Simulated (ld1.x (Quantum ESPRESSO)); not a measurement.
No ultrasoft: all-electron and pseudo phase curves

ld1.x (Quantum ESPRESSO) 7.5 input, shortened:

```
&input
   title='No', zed=102., rel=1, dft='PBE', iswitch=3,
   config='[Rn] 5f14 6d-2 7s2 7p0'
 /
 &inputp
   pseudotype=3, tm=.true., lloc=-1, rcloc=2.32,
   nlcc=.true., rcore=1.20,
   which_augfun='PSQ', rmatch_augfun_nc=.true.
 /
5
6S  1  0   2.00   0.00  1.90  2.60  0.0
7S  2  0   2.00   0.00  1.90  2.60  0.0
6P  2  1   6.00   0.00  2.66  3.42  0.0
7P  3  1   0.00   0.00  2.66  3.42  0.0
6D  3  2  -2.00   0.05  3.12  3.52  0.0
 &test
   configts(1)='6s2 6p6 7s2 7p0'
 /
```

The phase is arctan(r·u′/u) with u = r·R(r), unwrapped; energies in Ry, scanned from -7 to 5 Ry. A pole is an energy at which the radial function vanishes at the test radius. The pseudo phase is shifted by a multiple of π to meet the all-electron one at the reference energy, and phase errors are pseudo minus all-electron; the curves can meet again beyond the range given. Levels narrower than the energy grid can be missing from the lists of poles.

| channel | radius (bohr) | reference energy (Ry) | poles, all-electron | poles, pseudo | unbroken range about the reference energy with phases within 0.05 rad | phase error 1 Ry above the reference energy (rad) |
| --- | --- | --- | --- | --- | --- | --- |
| s | 3.79 | -0.30 | 0.46, 4.63 | 0.46, 4.89 | below 2.0 | +0.001 |
| p | 3.79 | -0.06 | -1.86, 1.61 | -1.86, -0.52, 1.04 | -0.3 to 0.1 | -0.138 |
| d | 3.79 | 0.05 | 0.40, 3.45 | -0.04, 0.49 | 0.0 to 0.4 | +0.164 |

The ghost test of this file was not conclusive. Its overlap operator is not positive definite in a basis up to 400 Ry (lowest eigenvalue s -0.07, p -1.83), so the file is unfit for use: the generalised eigenproblem breaks down once the basis is large enough, and its test numbers describe a broken file.

Phases in the p channel:

```
E (Ry)  all-electron  pseudo
 -7.00         1.468   4.611
 -6.48         1.464   4.607
 -5.96         1.459   4.602
 -5.44         1.454   4.597
 -4.92         1.447   4.590
 -4.40         1.440   4.583
 -3.88         1.430   4.574
 -3.36         1.418   4.563
 -2.84         1.401   4.549
 -2.32         1.374   4.524
 -1.80        -1.709   1.443
 -1.28        -1.811   1.357
 -0.76        -1.898   1.332
 -0.24        -2.131  -2.154
  0.28        -3.469  -3.690
  0.80        -4.464  -4.614
  1.32        -4.656  -4.785
  1.84        -4.748  -4.899
  2.36        -4.825  -5.060
  2.88        -4.939  -5.503
  3.40        -5.301  -6.857
  3.92        -7.143  -7.455
  4.44        -7.627  -7.628
  4.96        -7.744  -7.707
```

Cost: the run behind this needed 2.2 s of wall time on one thread (processor not recorded).
